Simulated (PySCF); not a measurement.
The numbers are results of PySCF with B3LYP-D3(BJ)/def2-TZVP, not measurements. All species are isolated molecules in the gas phase. One relaxed conformer stands for a flexible species; it need not be the lowest. B3LYP has the VWN-RPA correlation part, as in Gaussian. Delta-SCF ions had no search for a lower state. Excitations are Tamm–Dancoff values on a coarser integration grid. The basis has no diffuse functions, so Rydberg states are missing or too high.

Reference species (SMILES): `CN(C)S` (C–N–S–H torsion 67°) (neutral, multiplicity 1).

| Item | Result |
|---|---|
| S1 excitation (TDA) | 5.42 eV |
| S1 oscillator strength | 0.002 |
| S1–T1 gap (TDA) | 0.70 eV |
| vertical ionisation energy (Delta-SCF) | 8.98 eV |

Changed species: `CC(C)S` (C–C–S–H torsion 64°) (X = isopropyl; the reference has X = dimethylamino).

Task: What does the change do to the S1 excitation (TDA), S1 oscillator strength, S1–T1 gap (TDA) and vertical ionisation energy (Delta-SCF)?

Result: the S1 excitation (TDA) decreases by 0.03 eV, to 5.39 eV; the S1 oscillator strength hardly moves; the S1–T1 gap (TDA) falls by 0.21 eV, to 0.49 eV; the vertical ionisation energy (Delta-SCF) increases by 0.08 eV, to 9.06 eV.
